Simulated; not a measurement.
Input (B3LYP-D3(BJ)/def2-TZVP):

Input:
```yaml
crystal:
  periodic: [false, false, false]
  atoms:
    - {symbol: C, position_ang: [-1.74321114, 0.11603542, -0.21609384]}
    - {symbol: C, position_ang: [-0.25253464, 0.07291692, -0.09242202]}
    - {symbol: C, position_ang: [0.47706533, -0.75890175, 0.69806081]}
    - {symbol: C, position_ang: [1.90309851, -0.61339888, 0.64588779]}
    - {symbol: C, position_ang: [2.23364429, 0.33300179, -0.18925090]}
    - {symbol: S, position_ang: [0.70878086, 1.17513470, -1.03301052]}
    - {symbol: H, position_ang: [-2.12944847, 1.10606485, 0.04204768]}
    - {symbol: H, position_ang: [-2.19751429, -0.61890267, 0.45204813]}
    - {symbol: H, position_ang: [-2.05856953, -0.10387108, -1.23996661]}
    - {symbol: H, position_ang: [-0.02437855, -1.49087557, 1.33070298]}
    - {symbol: H, position_ang: [3.16779823, 0.75574055, -0.51794471]}
basis:
  gaussian:
    orbitals: def2-TZVP
hamiltonian:
  xc: b3lyp
  dispersion: d3bj
total_charge: -1
relax: {f_tol: 0.002, max_steps: 150}
```

End of the output:

```
these checks for a lower state are left out or cut short: starts, cluster_reference, orbital_swaps, neighbouring_geometries, increment
integrals: 0.16 GiB planned
1391 factors; their error is unknown
mean field: 1.45 GiB planned
mean field evaluation 64: about -16103.2944 eV, gradient 5.8e-1 eV
mean field -16103.30118069 eV, -591.7854031810 hartree, gradient 9.0e-6 eV, S^2 0.000000; 0 other end points of the search recorded, 0 dependent functions left out
the calculation of the forces begins
reference -16103.30146031 eV, -591.7854134566 hartree; 26, 26 occupied and 196, 196 virtual orbitals, 1391 factors
relax step   8: F+E_penalty+E_count = -16103.82982687 eV  Δ(F+E_penalty+E_count) = -1.013e-5 eV  max|allowed force component| = 1.590e-2 eV/Å  Δτ_max = 0.0026 Å  (37 SCF iters, accepted)
these checks for a lower state are left out or cut short: starts, cluster_reference, orbital_swaps, neighbouring_geometries, increment
integrals: 0.16 GiB planned
1391 factors; their error is unknown
mean field: 1.45 GiB planned
mean field -16103.30117053 eV, -591.7854028074 hartree, gradient 9.0e-6 eV, S^2 0.000000; 0 other end points of the search recorded, 0 dependent functions left out
the calculation of the forces begins
reference -16103.30145016 eV, -591.7854130835 hartree; 26, 26 occupied and 196, 196 virtual orbitals, 1391 factors
relax step   9: F+E_penalty+E_count = -16103.82985608 eV  Δ(F+E_penalty+E_count) = -2.921e-5 eV  max|allowed force component| = 5.668e-3 eV/Å  Δτ_max = 0.0025 Å  (37 SCF iters, accepted)
these checks for a lower state are left out or cut short: starts, cluster_reference, orbital_swaps, neighbouring_geometries, increment
integrals: 0.16 GiB planned
1391 factors; their error is unknown
mean field: 1.45 GiB planned
mean field -16103.30117534 eV, -591.7854029843 hartree, gradient 9.0e-6 eV, S^2 0.000000; 0 other end points of the search recorded, 0 dependent functions left out
the calculation of the forces begins
reference -16103.30145496 eV, -591.7854132601 hartree; 26, 26 occupied and 196, 196 virtual orbitals, 1391 factors
relax step  10: F+E_penalty+E_count = -16103.82985764 eV  Δ(F+E_penalty+E_count) = -1.563e-6 eV  max|allowed force component| = 1.963e-3 eV/Å  Δτ_max = 0.0013 Å  (37 SCF iters, accepted)
integrals: 0.16 GiB planned
1391 factors; their error is unknown
mean field: 1.45 GiB planned
mean field evaluation 96: about -16103.2252 eV, gradient 5.3e0 eV
mean field -16103.30117534 eV, -591.7854029843 hartree, gradient 9.0e-6 eV, S^2 0.000000; 1 other end points of the search recorded, 0 dependent functions left out
the calculation of the forces begins
reference -16103.30145496 eV, -591.7854132601 hartree; 26, 26 occupied and 196, 196 virtual orbitals, 1391 factors
Total energy: -16103.83013726 eV, -591.8048419761 hartree
Atom 0 at    -1.749662     0.122462    -0.223928 Å, force    -0.000272    -0.000056    -0.000085 eV/Å
Atom 1 at    -0.258132     0.077151    -0.098326 Å, force    -0.000414    -0.000369     0.000134 eV/Å
Atom 2 at     0.487163    -0.754194     0.701469 Å, force    -0.001963     0.000390    -0.000389 eV/Å
Atom 3 at     1.925452    -0.628461     0.667863 Å, force     0.001496    -0.000009     0.000159 eV/Å
Atom 4 at     2.220671     0.357093    -0.213871 Å, force     0.000074     0.000054    -0.000184 eV/Å
Atom 5 at     0.772806     1.132439    -1.002191 Å, force     0.000284    -0.000054    -0.000013 eV/Å
Atom 6 at    -2.167151     1.097091     0.054594 Å, force     0.000043    -0.000382     0.000164 eV/Å
Atom 7 at    -2.192581    -0.628240     0.437574 Å, force     0.000476     0.000333    -0.000296 eV/Å
Atom 8 at    -2.093995    -0.089519    -1.242908 Å, force     0.000227     0.000136     0.000308 eV/Å
Atom 9 at    -0.032614    -1.477760     1.331764 Å, force    -0.000104    -0.000220     0.000301 eV/Å
Atom 10 at     3.172774     0.764883    -0.531981 Å, force     0.000154     0.000177    -0.000101 eV/Å
Dipole moment:    -1.024376     0.420818    -0.441361 e Å
```
